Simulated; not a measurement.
The numbers below are computed, except where a source is named.
Task: Spin polarisation of the 6d2 shell in the dubnium ion Db2+. Start: [Rn] 5f14 6d(up 1, down 1) 7s(up 0.5, down 0.5); electrons of 6d are moved from spin down to spin up, other shells keep equal spins. Level of theory: non-relativistic Kohn-Sham, PBE, spin-polarised, spherical densities, point nucleus (a radial shooting solver on a logarithmic mesh with Libxc functionals). Estimate the energy gained and the exchange splitting at a moment of 2 Bohr magnetons.

Result: At moment 2 the spin-polarisation energy is -0.653 eV and the 6d exchange splitting 1.304 eV, that is 0.652 eV per Bohr magneton; E = -I m^2/4 would give I = 0.653 eV.

Of two timed runs behind this, the shorter needed 0.38 s of wall time and the longer 0.39 s, on one thread (processor not recorded).
